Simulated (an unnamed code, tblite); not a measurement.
Cost and result up the ladder for C₁₀H₁₆, a cluster cut from cubic diamond (26 atoms). The state is a singlet with charge 0. Geometry: PBE-D4/def2-SVP.

```csv
atom,x (Å),y (Å),z (Å)
C1,0.685,1.382,-0.093
C2,0.921,-1.074,-0.621
C3,-1.339,0.036,-0.769
C4,-0.266,-0.344,1.482
C5,-0.653,1.415,-0.859
C6,-0.418,-1.035,-1.386
C7,1.602,0.307,-0.712
C8,0.418,1.035,1.386
C9,0.653,-1.415,0.859
C10,-1.602,-0.307,0.712
H11,1.177,2.376,-0.159
H12,1.583,-1.846,-1.067
H13,-2.303,0.063,-1.322
H14,-0.458,-0.592,2.548
H15,-0.477,1.684,-1.923
H16,-1.317,2.200,-0.435
H17,-0.237,-0.809,-2.460
H18,-0.910,-2.031,-1.345
H19,1.818,0.556,-1.774
H20,2.578,0.287,-0.181
H21,1.373,1.027,1.955
H22,-0.227,1.813,1.850
H23,1.613,-1.465,1.418
H24,0.181,-2.418,0.940
H25,-2.282,0.447,1.164
H26,-2.115,-1.291,0.790
```

The unnamed code on 2 threads of AMD EPYC 7R13 on a shared host and a share (18 GiB) of an NVIDIA H100 80GB HBM3; xTB runs through tblite. Times are rough, summed over both states, and most runs start from the orbitals of an earlier one. PBE0-D4/def2-TZVP serves as the yardstick here, not as an exact answer. The other state is a triplet.

The xTB rows come from tblite. Single mean-field runs in def2-TZVP are fitted with def2-universal-jkfit. HOMO above LUMO, or a gap near zero within one spin, warns that the state may not be the lowest or that an electron is smeared out.

xTB has no spin-polarisation term.

```json
{"level": "GFN2-xTB", "functions": "56"}
{"level": "GFN1-xTB", "functions": "72"}
{"level": "PBE-D4/def2-TZVP (with forces)", "functions": "406", "wall time": "21 s"}
{"level": "PBE0-D4/def2-TZVP", "functions": "406", "wall time": "21 s"}
```

Problem. Estimate what each level gives for the vertical triplet (eV).

Solution. 
```tsv
level	vertical triplet (eV)	difference from PBE0-D4/def2-TZVP (eV)	remarks
GFN2-xTB	12.15	4.79	–
GFN1-xTB	8.91	1.56	–
PBE-D4/def2-TZVP (with forces)	6.53	-0.82	gap within one spin near zero (triplet)
PBE0-D4/def2-TZVP	7.36	0.00	–
```
